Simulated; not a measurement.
`COC1[SiH2][SiH2]1`, relaxed with RKS PBE-D4/def2-SVP from a rough embedded geometry. The force threshold is 0.03 eV/Å; the program also tests the step.

Total charge 0; spin multiplicity 1.

Start:

```xyz
13

C    -1.044   -0.583    1.767
O     0.070   -0.030    1.177
C    -0.131    0.336   -0.209
Si    0.693   -0.764   -1.551
Si    1.281    1.302   -0.970
H    -1.908    0.205    1.763
H    -1.415   -1.449    1.219
H    -0.859   -0.820    2.767
H    -1.051    0.784   -0.493
H    -0.274   -0.971   -2.623
H     1.337   -1.934   -0.878
H     0.856    2.440   -1.862
H     2.444    1.485   -0.107
```

| step | energy (eV) | largest force (eV/Å) | largest move (Å) |
| --- | --- | --- | --- |
| 1 | -19982.8381 | 3.466 | 0.000 |
| 2 | -19983.2341 | 1.018 | 0.146 |
| 3 | -19983.3064 | 0.351 | 0.200 |
| 4 | -19983.3346 | 0.285 | 0.128 |
| 5 | -19983.3438 | 0.123 | 0.046 |
| 6 | -19983.3494 | 0.088 | 0.087 |
| 7 (rejected) | -19983.3346 | 0.207 | 0.132 |
| 8 | -19983.3526 | 0.034 | 0.064 |
| 9 | -19983.3532 | 0.025 | 0.024 |
| 10 | -19983.3536 | 0.024 | 0.032 |

End:

```xyz
13

C    -1.057   -0.614    1.716
O    -0.112    0.333    1.271
C    -0.156    0.545   -0.111
Si    0.465   -0.764   -1.426
Si    1.345    1.311   -1.036
H    -2.107   -0.279    1.535
H    -0.922   -1.599    1.203
H    -0.908   -0.751    2.806
H    -1.115    0.992   -0.479
H    -0.460   -1.163   -2.539
H     1.290   -1.895   -0.884
H     1.113    2.577   -1.808
H     2.622    1.309   -0.250
```

Hardware: 4 threads of a server CPU on a shared host. Wall time 13 s, peak host memory 0.18 GiB.

Hardware used for the timed runs behind this: 4 threads of Intel Xeon 6975P-C. The machines were shared, and the program was a development build.
